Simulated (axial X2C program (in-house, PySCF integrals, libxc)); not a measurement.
Spin–orbit effects down a group: molecules with Cl (ions), PBE0

Calculated with an in-house all-electron X2C program for linear molecules (integrals from PySCF), spin-free (one-electron X2C) or two-component (2c: spin–orbit coupling with atomic mean-field Coulomb and Gaunt terms, which also bring small scalar terms), in Dyall basis sets with cores contracted in-house; open shells are unrestricted.

Basis sets: At dyall-acv3z, Br dyall-acv3z, Cl dyall-av3z, F dyall-av3z, I dyall-acv3z.

```tsv
molecule	spin-free state	Re (Å)	ωe (cm⁻¹)	De (eV)	2c state	Re 2c (Å)	ωe 2c (cm⁻¹)	De 2c (eV)
ClF⁻	M_S = 1/2, Λ = 0	2.226	309.4	1.52	Ω = 1/2	2.227	309.3	1.52
BrCl⁻	M_S = 1/2, Λ = 0	2.742	188.8	1.45	Ω = 1/2	2.747	186.5	1.36
ICl⁻	M_S = 1/2, Λ = 0	2.887	172.8	1.38	Ω = 1/2	2.906	165.8	1.16
AtCl⁻	M_S = 1/2, Λ = 0	2.942	165.5	1.31	Ω = 1/2	3.022	144.5	0.86
```

Fragments in 2c: Cl- + F, Br + Cl-, I + Cl-, At + Cl-. Each entry is the lowest single determinant of a limited PBE0 search at one distance. De goes to single-determinant-based atoms at the same level (for ions the charge split of lowest energy) and is withheld (n/a) where an atom does not fit its ground term or J level. Main or longest-lived isotopes. Some light 2c atoms are not at their ground J level, so De misses part of their lowering (0.04 eV or less). The functionals have no current term, which raises determinants with orbital currents.

Time and hardware: 8 timed runs behind this (inputs of 2 atoms) took 1.5 to 8.4 s of wall time each (median 5.3 s), on one thread of various Arm Neoverse processors. The hosts were shared with other jobs.
